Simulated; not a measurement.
Species: AlP, charge 0, triplet. AlP (SMILES [Al]=[P], triplet).
B3LYP-D3(BJ)/def2-TZVP minimum from the program:
```
Al
P 1 2.2229
```
Charge 0, spin multiplicity 3.

Quantity: atomisation energy (electronic, to ground-state atoms), in kcal/mol. Open shells are spin-unrestricted; no spin-orbit coupling. CBS(X,Y): correlation extrapolated as X^-3, Hartree-Fock from the larger set (Q,5: extrapolated as (X+1)exp(-9√X)). A bracket is a step between two methods taken in the basis named. The functionals are non-relativistic, so their misses hold any scalar relativity. '+ core + X2C': CCSD(T) terms for core correlation (cc-pwCVTZ, 1s frozen past Ne) and scalar relativity (cc-pVTZ-DK). For partners of very few electrons the exact lower level stands in for a higher one. The UHF reference of AlP ([Al]=[P], triplet) is spin-contaminated (<S^2> up to 0.08 over the pure value in the sets run). The determinant of AlP ([Al]=[P], triplet) is a saddle point of the SCF energy; a lower one exists, which strains HF and MP2.

CCSD(T)/CBS(cc-pV(Q+d)Z,cc-pV(5+d)Z) + [CCSDT(Q) - CCSD(T)]/cc-pV(Q+d)Z + [CCSDTQ - CCSDT(Q)]/cc-pV(D+d)Z + core + X2C gives 52.4 kcal/mol.

Q: How far off this value is PBE/def2-TZVPD, in which direction, and which of these levels come nearer: r2SCAN/def2-TZVPD, B3LYP/def2-TZVPD, PBE0/def2-TZVPD, wB97M-V/def2-TZVPD, CCSD(T)/CBS(cc-pV(Q+d)Z,cc-pV(5+d)Z) + core + X2C?

A: PBE gives 58.6 kcal/mol, 6.2 kcal/mol above it. Differences of the others: r2SCAN/def2-TZVPD 3.9; B3LYP/def2-TZVPD 0.7; PBE0/def2-TZVPD 1.2; wB97M-V/def2-TZVPD 1.3; CCSD(T)/CBS(cc-pV(Q+d)Z,cc-pV(5+d)Z) + core + X2C -1.0 kcal/mol. Nearer than PBE: r2SCAN/def2-TZVPD, B3LYP/def2-TZVPD, PBE0/def2-TZVPD, wB97M-V/def2-TZVPD, CCSD(T)/CBS(cc-pV(Q+d)Z,cc-pV(5+d)Z) + core + X2C.
